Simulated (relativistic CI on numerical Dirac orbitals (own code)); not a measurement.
Radial Dirac CI calculation of Rf III.

Command:

```sh
python run_levels.py task.json out
```

Input:

```
atom Rf  Z=104  charge=2  electrons=102
nucleus A=267  rms_radius_fm=5.9532
hamiltonian dirac-coulomb  breit=off  qed=on  c_scale=1
orbitals kli  potential=per-configuration
slater_scale 0.6
correlation none
mixing on
grid step=0.0125 r_max=107.9
scf mixing=0.4 start=green max_iterations=150 tolerance=0.0001 node_fill=0.05
configurations
  [Rn] 5f14 7s2
  [Rn] 5f14 6d 7s
end
```

Output:

```
SCF 1: [Rn] 5f14 7s2
 iter      energy (Ha)   residual   last orbital (Ha)
    1    -38627.811180   3.18e+00     -1.47518
    2    -38686.518040   1.27e+00     -0.96533
    3    -38691.069161   4.83e-01     -0.85072
    4    -38691.882628   2.12e-01     -0.83747
    5    -38691.973322   5.30e-02     -0.82365
    6    -38691.967213   2.47e-02     -0.81835
    7    -38691.973642   4.31e-03     -0.82036
    8    -38691.975314   2.31e-03     -0.82102
    9    -38691.974849   1.88e-04     -0.82076
   10    -38691.974805   1.58e-05     -0.82073
SCF 2: [Rn] 5f14 6d 7s
 iter      energy (Ha)   residual   last orbital (Ha)
    1    -38626.613652   3.21e+00     -1.47518
    2    -38686.513669   1.26e+00     -0.95218
    3    -38690.977873   5.00e-01     -0.88551
    4    -38691.802311   2.20e-01     -0.88966
    5    -38691.909721   3.28e-02     -0.87616
    6    -38691.924170   8.29e-03     -0.87601
    7    -38691.925794   3.66e-03     -0.87649
    8    -38691.926994   1.20e-03     -0.87699
    9    -38691.926776   1.25e-04     -0.87691
   10    -38691.926751   3.02e-06     -0.87690
orbital energies (Ha): 5d3/2 -7.3394  5d5/2 -6.6724  5f5/2 -1.4529  5f7/2 -1.3446  6s -3.5696  6p1/2 -2.5639  6p3/2 -1.7955  7s -0.8207
configuration averages (Ha): Dirac-Coulomb, Breit, QED
  7s2                         -38691.974805    0.000000   42.802965
  7s 6d                       -38691.926751    0.000000   42.801522
levels: no., configuration, term, J, E (cm-1), weight
   1 7s2                    1S   0                0.0  1.00
   2 7s 6d                  3D   1             4465.0  1.00
   3 7s 6d                  3D   2             5938.5  0.89
   4 7s 6d                  3D   3            11107.5  1.00
   5 7s 6d                  1D   2            16752.3  0.89
lowest total energy -38649.171840 Ha
end: converged
```

Against the reference input this run has: Breit term off, Slater scale 0.6, SCF tolerance 0.0001. The reference run ends at -38589.680203 Ha with Breit and QED terms.

With so few configurations and no correlation, terms lie too far apart (by 10 to 50 % or more near neutrality), their order can be wrong, and levels of other configurations are missing.

Run time about 0.28 s of CPU on one thread of Neoverse-V1 (shared host).
